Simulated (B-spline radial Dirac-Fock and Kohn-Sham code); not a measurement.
These are calculated numbers from an atomic code on a B-spline grid; the model is relaxed Dirac-Fock hole states (ΔSCF) with Breit and QED corrections and a finite nucleus. Correlation energy is missing from these numbers.

**Question.** An atom or ion in its tabulated ground configuration has these computed binding energies (the last is its least bound level). Which is it?

| level | binding energy (eV) |
| --- | --- |
| 2s | 26594.4 |
| 2p1/2 | 25757.2 |
| 3s | 9259.7 |
| 3d3/2 | 7306.7 |
| 3d5/2 | 7101.5 |
| 4s | 4430.1 |
| 4p | 4029.0 |

**Answer.** Pu⁵⁹⁺: Z = 94 with 35 electrons, [Ar] 3d10 4s2 4p5.

**Question.** An atom or ion in its tabulated ground configuration has these computed binding energies (the last is its least bound level). Which is it?

```tsv
level	binding energy (eV)
K	61628.9
L1	13682.1
L2	13233.5
L3	12300.3
M1	5480.5
M2,3	5174.5
```

**Answer.** Er⁵⁴⁺: Z = 68 with 14 electrons, [Ne] 3s2 3p2. The hydrogen-like estimate √(E/Ry) = 67.3 for the K level lies 0.7 below Z (screening lowers it, relativity raises it); the outermost level, at 5174.5 eV, points to the charge.

**Question.** Identify the element and charge state from the binding energies below (tabulated ground configuration; the least bound level is included).

```csv
level,binding energy (eV)
2s,16907.9
2p1/2,16289.1
3s,5848.9
3p3/2,5152.7
3d3/2,4724.7
3d5/2,4634.1
4p,2614.2
```

**Answer.** Au⁴⁸⁺: Z = 79 with 31 electrons, [Ar] 3d10 4s2 4p1.
